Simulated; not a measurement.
Charge is removed step by step from the 6s down level of the nobelium ion No2+, starting from [Xe] 4f14 5d10 5f14 6s(up 1, down 1) 6p6. Method: scalar-relativistic Kohn-Sham, SCAN, spin-polarised, spherical densities, finite nucleus; meta-GGA in the generalised Kohn-Sham scheme; Fermi nuclear charge, rms radius 5.9 fm (estimated from 0.836 A^(1/3) + 0.57 fm); computed with a radial shooting solver on a logarithmic mesh with Libxc functionals.

\begin{tabular}{lrr}
removed (e) & E - E(0) (eV) & eigenvalue (eV) \\ \hline
0 & 0.000 & -78.427 \\
0.1 & 7.906 & -79.860 \\
0.2 & 15.955 & -81.330 \\
0.3 & 24.155 & -82.838 \\
0.4 & 32.506 & -84.386 \\
0.5 & 41.014 & -85.976 \\
0.6 & 49.684 & -87.605 \\
0.7 & 58.518 & -89.274 \\
0.8 & 67.520 & -90.975 \\
0.9 & 76.693 & -92.698 \\
\end{tabular}

The mean slope of the eigenvalue, de/dn, is 15.9 eV per electron.

Timing: 10 timed runs behind this took 0.3 to 0.31 s of wall time each (median 0.3 s), on one thread (processor not recorded).
